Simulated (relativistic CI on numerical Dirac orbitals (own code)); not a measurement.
**U⁵⁺: q coefficients**

Method of calculation: Dirac-Coulomb-Breit CI, orbitals from a KLI potential per configuration, valence Slater integrals scaled by 0.85, P86 correlation energy added to each configuration, derivatives by finite differences, QED left out (own radial code, finite nucleus).

Configuration list (outside the closed core [Xe] 4f14 5d10 6s2): 5f 6p6, 6p6 6d, 6p6 7s, 5f 6p5 6d, 5f2 6p5, 6p6 7p, 5f 6p5 6f, 6p5 6d2. Levels of other configurations are missing.

With x = (α/α₀)² − 1 an excitation energy changes as ω = ω₀ + qx; K = 2q/ω₀ is the relative enhancement. Terms are leading LS components, so labels can repeat.

Lowest level 5f 6p6 2F°_5/2.

| Level | ω₀ (cm⁻¹) | q (cm⁻¹) | K |
| --- | --- | --- | --- |
| 5f 6p6 2F°_7/2 | 7220.1 | 5097 | 1.41 |
| 6p6 6d 2D_3/2 | 88623.4 | -52760 | -1.19 |
| 6p6 6d 2D_5/2 | 97235.9 | -46100 | -0.948 |
| 5f2 6p5 4G°_5/2 | 107971.4 | 53920 | 0.999 |
| 5f2 6p5 4G°_7/2 | 111984.5 | 55710 | 0.995 |
| 5f2 6p5 4G°_9/2 | 116921.7 | 58350 | 0.998 |
| 5f2 6p5 2I°_11/2 | 117676.4 | 54110 | 0.92 |
| 5f2 6p5 4D°_3/2 | 118544.9 | 53600 | 0.904 |
| 5f2 6p5 4F°_5/2 | 119547.7 | 54440 | 0.911 |
| 5f2 6p5 4I°_13/2 | 120468.2 | 57720 | 0.958 |
| 5f2 6p5 4D°_1/2 | 120805.9 | 55640 | 0.921 |
| 5f2 6p5 4D°_7/2 | 120939.1 | 55640 | 0.92 |
| 5f2 6p5 2H°_9/2 | 121102.6 | 54220 | 0.895 |
| 5f2 6p5 4G°_11/2 | 121832.3 | 59840 | 0.982 |
| 5f2 6p5 4I°_15/2 | 123131.4 | 60230 | 0.978 |
| 5f2 6p5 2F°_5/2 | 123293.3 | 56100 | 0.91 |
| 5f2 6p5 4F°_7/2 | 124534.7 | 56920 | 0.914 |
| 5f2 6p5 4F°_9/2 | 127067.2 | 58200 | 0.916 |
| 5f2 6p5 2G°_7/2 | 128674.0 | 55380 | 0.861 |
| 5f2 6p5 2H°_11/2 | 128916.4 | 58100 | 0.901 |
| 5f2 6p5 2D°_3/2 | 129898.8 | 59260 | 0.912 |
| 5f2 6p5 2H°_11/2 | 129907.2 | 60070 | 0.925 |
| 5f2 6p5 4G°_9/2 | 131025.8 | 58750 | 0.897 |

At this charge configurations can still be misplaced by up to about 7 % of their energy. Levels and lines within the n = 5 or 6 shells can be off by up to 10 % or somewhat more, and those that change n by about 2 %, since core polarisation is missing. Levels that differ in their count of f electrons can be misplaced by several ten thousand cm⁻¹, since the correlation energy of f electrons is missing or only estimated; rates across such gaps can be off by orders of magnitude.
